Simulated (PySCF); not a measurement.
A survey of 29Si NMR shifts

Gas phase, relativity neglected, single conformer, averaged over atoms made equivalent by symmetry, fast rotation or ring inversion. Geometry from GFN2-xTB; PBE0/pcSseg-1 with gauge-including orbitals; PySCF 2.14.

Shieldings were converted by a linear fit to measured shifts: 29Si: δ = 279.94 − 0.822σ (rms 8.9 ppm, 72 shifts, 25.8 ppm with the 6 outliers that the fit left out vs TMS, solution or neat liquid). A few per cent of atoms miss by over 2 rms, more outside the fitted compound classes.

(1) Give the 29Si shifts of `CN[SiH2]O/C([SiH3])=C\[SiH3]`, `C/C(C=O)=N/[Si@H](O)O[SiH3]`, `NCCC(=O)[Si@H](N)[SiH3]`, `C=C(C)[C@@H]1[SiH2]/C(=C\C)[C@H]1F`, `CC(=O)N[Si](C)([SiH3])[SiH3]`.

(2) Order these by 29Si shift, lowest first.
A. F[C@@H]1CCC[Si@]1(F)P
B. C#CC(=C)/C=N\[SiH2]P
C. CS/C(=C\F)[SiH2]F

## Answers

(1) 
| compound | environment | δ (ppm) |
| --- | --- | --- |
| [CH3:1][NH:2][SiH2:3][O:4]/[C:5]([SiH3:6])=[CH:7]\[SiH3:8] | Si3: silicon bonded to N, O, 2 H | -33.4 |
| [CH3:1][NH:2][SiH2:3][O:4]/[C:5]([SiH3:6])=[CH:7]\[SiH3:8] | Si6: silicon bonded to C, 3 H | -70.3 |
| [CH3:1][NH:2][SiH2:3][O:4]/[C:5]([SiH3:6])=[CH:7]\[SiH3:8] | Si8: silicon bonded to C, 3 H | -82.3 |
| [CH3:1]/[C:2]([CH:3]=[O:4])=[N:5]/[Si@H:6]([OH:7])[O:8][SiH3:9] | Si9: silicon bonded to O, 3 H | -45.3 |
| [CH3:1]/[C:2]([CH:3]=[O:4])=[N:5]/[Si@H:6]([OH:7])[O:8][SiH3:9] | Si6: silicon bonded to N, 2 O, H | -55.0 |
| [NH2:1][CH2:2][CH2:3][C:4](=[O:5])[Si@H:6]([NH2:7])[SiH3:8] | Si6: silicon bonded to C, N, Si, H | -51.4 |
| [NH2:1][CH2:2][CH2:3][C:4](=[O:5])[Si@H:6]([NH2:7])[SiH3:8] | Si8: silicon bonded to Si, 3 H | -105.6 |
| C=C(C)[C@@H]1[SiH2]/C(=C\C)[C@H]1F | silicon bonded to 2 C, 2 H, in a 4-membered ring | -55.6 |
| [CH3:1][C:2](=[O:3])[NH:4][Si:5]([CH3:6])([SiH3:7])[SiH3:8] | Si5: silicon bonded to C, N, 2 Si | -32.4 |
| [CH3:1][C:2](=[O:3])[NH:4][Si:5]([CH3:6])([SiH3:7])[SiH3:8] | Si7/8: silicon bonded to Si, 3 H (×2) | -91.4 |

(2) B (-51.2 ppm, silicon bonded to N, P, 2 H), C (-12.9 ppm, silicon bonded to C, F, 2 H), A (46.8 ppm, silicon bonded to 2 C, F, P, in a 5-membered ring).

Run times: 8 timed runs behind this (PBE0/pcSseg-1 NMR shielding; inputs of 13 to 23 atoms) took 36 s to 1.8 min of wall time each (median 71 s), on one thread of Arm Neoverse N1 or Arm Neoverse V1. The hosts were shared, so the times are rough.
